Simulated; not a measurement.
Molecule: sum formula MnOClH, charge 0, multiplicity 6. The spin state was set by rule; other spins were not relaxed. SMILES: [OH][Mn][Cl]

Atoms: Mn1, Cl2, O3, H4. Bonds: Mn1-Cl2, Mn1-O3, O3-H4.

Optimised bond lengths (Å) and angles (degrees) at several levels: PBE/def2-TZVP with the program; B3LYP-D3(BJ)/def2-TZVP with the program; PBE0/def2-TZVP with the program; wB97X-V/def2-TZVP with the program; MP2/def2-TZVP with the program.

| coordinate | PBE/def2-TZVP | B3LYP-D3(BJ)/def2-TZVP | PBE0/def2-TZVP | wB97X-V/def2-TZVP | MP2/def2-TZVP |
|---|---|---|---|---|---|
| Mn1-Cl2 | 2.180 | 2.201 | 2.192 | 2.196 | 2.228 |
| Mn1-O3 | 1.812 | 1.816 | 1.811 | 1.812 | 1.842 |
| O3-H4 | 0.968 | 0.957 | 0.955 | 0.955 | 0.958 |
| Cl2-Mn1-O3 | 176.2 | 176.6 | 176.5 | 177.2 | 175.5 |
| Mn1-O3-H4 | 129.4 | 134.7 | 133.1 | 137.8 | 133.8 |
